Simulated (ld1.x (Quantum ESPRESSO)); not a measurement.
# hafnium: excitation energies, all-electron against PAW

```
Element                 : hafnium (Hf)
Generator               : ld1.x (Quantum ESPRESSO) 7.5
Type                    : PAW
Functional              : BP86
Relativity              : scalar-relativistic
Frozen core             : [Kr] 4d10 4f14
Valence charge          : 12
Reference configuration : 5s2 5p6 5d2 6s1 6p1
Partial waves           : 5s (bound): rcut 2.05, rcutus 2.40 bohr; 6s (bound): rcut 2.05, rcutus 2.40 bohr; 5p (bound): rcut 1.75, rcutus 2.40 bohr; 6p (bound): rcut 1.75, rcutus 2.40 bohr; 5d (bound): rcut 1.90, rcutus 2.35 bohr; 5d channel at 0.25 Ry: rcut 1.90, rcutus 2.35 bohr
Local potential         : all-electron potential smoothed inside 1.80 bohr (lloc = -1)
Core correction         : Bessel-smoothed model core, default radius (core density twice the valence density)
Augmentation charge     : GAUSS, radius 1.70 bohr
```

Energies are relative to the spin-unpolarised reference configuration 5s2 5p6 5d2 6s1 6p1; without spin polarisation the order of configurations can differ from experiment. Not all tests gave a result: test run stopped at test 4 of 7 (negative rho).

Its overlap operator is not positive definite in a basis up to 400 Ry (lowest eigenvalue s -0.0050, p -0.44), so the file is unfit for use: the generalised eigenproblem breaks down once the basis is large enough, and its test numbers describe a broken file.

```csv
valence configuration,charge,ΔE all-electron (eV),error AE − PS (meV)
5s2 5p6 5d2 6s2 6p0,0,-3.868,+7.2
5s2 5p6 5d2 6s1 6p0,+1,4.284,-0.7
5s2 5p6 5d2 6s0 6p0,+2,18.642,-8.6
```

Levels in the configuration 5s2 5p6 5d2 6s1 6p0:

```tsv
level	all-electron (eV)	pseudo (eV)
5s	-74.100	-74.101
5p	-42.655	-42.652
5d	-9.381	-9.378
6s	-11.180	-11.184
```

The ghost test of this file was not conclusive.

Run time: the calculation behind this needed 1.6 s (wall time) on one thread (processor not recorded).
